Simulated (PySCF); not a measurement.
NICS in rings of unrelated molecules.

NICS is the negative of the GIAO shielding at a point without a nucleus: at the ring centre (0) and 1 Å above and below it (1); zz is the component along the ring normal. Level: GIAO PBE0/pcSseg-1 (PySCF, non-relativistic, gas phase) on the GFN2-xTB geometries, one conformer each. Atom numbers follow the mapped SMILES.

Question: Order these rings by mean NICS(1)zz, lowest (most negative) first (ppm).
A. ring C2–C3–C4–N5–N6 in `[CH3:1][c:2]1[cH:3][cH:4][n-:5][n:6]1` (charge -1)
B. ring C6–C7–C8–C9–O10 in `[CH3:1][CH:2]([CH3:3])[P:4]([CH3:5])[c:6]1[cH:7][cH:8][cH:9][o:10]1`
C. ring P4–C6–C7–C8–C9–C10 in `[CH3:1][CH:2]([CH3:3])[P:4]1(=[O:5])[CH:6]=[CH:7][CH2:8][CH:9]=[CH:10]1`
D. ring C3–C4–O5–C6–P10 in `[CH3:1][CH2:2][c:3]1[cH:4][o:5][c:6]([CH:7]([CH3:8])[CH3:9])[p:10]1`
E. ring C5–C6–N7–N8–S9 in `[CH3:1][C:2]([CH3:3])([CH3:4])[c:5]1[cH:6][n:7][n:8][s:9]1`
F. ring P2–C3–C4–Si5–C7–C8 in `[CH3:1][P:2]1[CH2:3][CH2:4][SiH:5]([F:6])[CH2:7][CH2:8]1`

Answer: A (-33.6), E (-30.1), B (-26.1), D (-22.7), C (-2.6), F (4.2).

```csv
SMILES,ring,NICS(0),NICS(1),NICS(1)zz,HOMA,rms pucker (Å),ring atoms with four or more neighbours
Cc1cc[n-]n1,5-membered ring with 2 N; formal bonds all aromatic,-12.2,-12.9,-33.6,0.97,0.00,0
CC(C)(C)c1cnns1,5-membered ring with 2 N and S; formal bonds all aromatic,-11.5,-12.9,-30.1,–,0.00,0
CC(C)P(C)c1ccco1,5-membered ring with O; formal bonds all aromatic,-11.2,-10.2,-26.1,0.48,0.00,0
CCc1coc(C(C)C)p1,5-membered ring with O and P; formal bonds all aromatic,-10.6,-10.2,-22.7,0.41,0.00,0
CC(C)P1(=O)C=CCC=C1,"6-membered ring with P; formal bonds 2 double, 4 single",-1.1,-2.9,-2.6,–,0.18,2
CP1CC[SiH](F)CC1,6-membered ring with P and Si; formal bonds all single,-2.9,-2.5,4.2,–,0.30,5
```

NICS(0) gives another order. The isotropic NICS(1) ties some rings at the printed digit and otherwise keeps the order. HOMA uses Krygowski's 1993 parameters; it is left out where a ring has a four-coordinate atom, a triple bond, no multiple bond or a kind of bond without parameters. NICS(1) and NICS(1)zz are means over the two faces.

Cost: 6 timed runs behind this (PBE0/pcSseg-1 NMR shielding; inputs of 11 to 23 atoms) needed 9 s to 3.5 min of wall time each (median 73 s), on one thread of Arm Neoverse V1 or Intel Xeon Platinum 8375C (where recorded). Some hosts were shared with other jobs, which can slow a run.
